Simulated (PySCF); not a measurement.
[Cr(NCH)6]3+: Cr(III) (d3), charge +3. The structure is a PBE0-D3(BJ)/def2-SVP, IEF-PCM water geometry optimised for multiplicity 4; coordination octahedral, point group C1, metal–donor distances 1.99 Å.

Method (PySCF 2.14, density fitting): CASSCF(3,5) with orbitals averaged over all microstates of the shell, strongly contracted NEVPT2 on the averaged canonical orbitals; basis x2c-TZVPall on the metal, x2c-SVPall elsewhere; spin-free X2C; IEF-PCM water; spin-orbit coupling by state interaction with the mean-field operator over all roots.

CASSCF energies above the lowest CASSCF root:

```csv
state,CASSCF / cm⁻¹
4A2g-like,0
2Eg-like,18751
4T2g-like,19206
4T2g-like,19209
4T2g-like,19211
2T1g-like,19689
2T1g-like,19694
2T2g-like,27778
2T2g-like,27789
2T2g-like,27792
4T1g-like,28504
4T1g-like,28518
4T1g-like,28523
2A1g-like,34567
2T2g-like,37437
2T2g-like,37440
2T2g-like,37445
2T1g-like,38396
2T1g-like,38402
2Eg-like,40566
2T1g-like,44796
2T1g-like,44801
```

Question: How does dynamic correlation (SC-NEVPT2) move these states?

Answer: 
| state | NEVPT2 / cm⁻¹ | shift / cm⁻¹ |
| --- | --- | --- |
| 4A2g-like | 0 | 0 |
| 2Eg-like | 16935 | -1816 |
| 4T2g-like | 22805 | +3599 |
| 4T2g-like | 22809 | +3600 |
| 4T2g-like | 22810 | +3599 |
| 2T1g-like | 17859 | -1830 |
| 2T1g-like | 17863 | -1831 |
| 2T2g-like | 25545 | -2234 |
| 2T2g-like | 25561 | -2228 |
| 2T2g-like | 25564 | -2229 |
| 4T1g-like | 31419 | +2915 |
| 4T1g-like | 31432 | +2914 |
| 4T1g-like | 31437 | +2914 |
| 2A1g-like | 36546 | +1979 |
| 2T2g-like | 39341 | +1904 |
| 2T2g-like | 39345 | +1905 |
| 2T2g-like | 39349 | +1904 |
| 2T1g-like | 40046 | +1649 |
| 2T1g-like | 40052 | +1650 |
| 2Eg-like | 41439 | +873 |
| 2T1g-like | 45813 | +1017 |
| 2T1g-like | 45817 | +1017 |

NEVPT2 lifts 4T2g-like from 19209 to 22809 cm⁻¹; on the d shell alone it tends to overshoot states that fill the eg-type orbitals. NEVPT2 on the d shell alone tends to put d–d bands too high for such charged or covalently bound ions.

The PySCF run behind this (19 atoms in its input) took 45 s on one thread of Arm Neoverse V2, with a peak memory of 0.86 GiB. The host was shared with other jobs, which can slow a run.
